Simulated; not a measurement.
Reactions of `FCBr`.

Calculated with an electronic-structure code (gas phase, PBE0-D4/def2-TZVP geometries, no zero-point term in ΔE). CBS: MP2 limit from def2 TZ/QZ plus the TZ coupled-cluster correction, frozen cores. This one scheme is used for every species. Functionals use def2-TZVPP. Elements past krypton have def2 core potentials. For Br, I outer-core shells are correlated without core-valence functions, which leaves a few kJ/mol of doubt a bond. Scalar relativity is left out up to krypton. One conformer a species, not always the lowest.

```tsv
reaction	CCSD(T)/CBS(def2) (kJ/mol)
`FCBr` + `C=O` → `O=CCBr` + H–F	-84
`FCBr` + HI → `BrCI` + H–F	-40
`FCBr` + `CC=N` → `C/C=N/CF` + HBr	-20
`FCBr` + `OCO` → `OC(O)CF` + HBr	?
```

Q: Fill in the missing values. (An estimate is asked.)

A: The calculation gave: `FCBr` + `OCO` → `OC(O)CF` + HBr: -40.7 kJ/mol.

Largest T1 diagnostic: 0.015, for `C=O`.

Wall-clock times of runs on species here: PBE0-D4/def2-TZVP vibrational analysis (9 runs), 1.2 s to 3.2 min each. They ran on 2 to 4 threads of various AMD EPYC and Intel Xeon processors (where recorded). Some shared hosts; development build.
